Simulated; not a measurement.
The numbers below are computed, except where a source is named.
Orbital eigenvalues (eV) of the neptunium ion Np+, [Rn] 5f4 6d1 7s1, at several levels of relativity; Dirac values are averaged over j with weights 2j + 1. Spin-unpolarised spherical Kohn-Sham, PBE, point nucleus unless stated (finite: rms radius 5.7436 fm), a radial shooting solver on a logarithmic mesh with Libxc functionals. A level marked "c x" has the speed of light scaled by that factor and shares open shells by 2j + 1; other Dirac levels either fill j = l - 1/2 first or share by 2j + 1.

shell	non-rel.	Dirac, low j first	Dirac, 2j+1 shares, finite nucleus	Dirac, c x 0.85	change of magnitude, last against first (%)
4p	-1019.6	-1129.5	-1130.2	-1193.7	+17.07
4d	-776.55	-763.41	-764.21	-755.78	-2.68
4f	-439.59	-400.15	-400.92	-383.50	-12.76
5s	-255.71	-329.91	-329.99	-379.31	+48.34
5p	-205.01	-227.22	-227.85	-241.59	+17.84
5d	-116.32	-109.68	-110.27	-107.27	-7.79
6s	-42.531	-55.502	-55.738	-65.491	+53.98
6p	-28.432	-30.727	-30.999	-33.075	+16.33
5f	-16.756	-9.8857	-10.281	-7.9895	-52.32
6d	-9.0530	-7.7735	-7.9050	-7.5514	-16.59
7s	-7.9334	-9.3661	-9.4351	-10.639	+34.10
7p (empty)	-5.3694	-5.4256	-5.4763	-5.6189	+4.65

Cost: 4 timed runs behind this took 0.22 to 0.34 s of wall time each, on one thread (processor not recorded).
